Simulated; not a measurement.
All-electron atom: Cf2+ in [Rn] 5f10. Calculated with a radial shooting solver on a logarithmic mesh with Libxc functionals: Dirac Kohn-Sham, PBE, spin-unpolarised, spherical densities, point nucleus; open shells fill j = l - 1/2 first.

X-ray form factor f0, the Fourier transform of the density (f0(0) = 96):

sin(theta)/lambda (1/angstrom)  f0 (electrons)
0.05                                    95.020
0.1                                     92.279
0.15                                    88.271
0.2                                     83.589
0.25                                    78.739
0.3                                     74.059
0.4                                     65.793
0.5                                     59.058
0.6                                     53.519
0.8                                     44.853
1                                       38.356
1.25                                    32.116
1.5                                     27.095
2                                       19.681

The run behind this needed 0.2 s of wall time on one thread (processor not recorded).
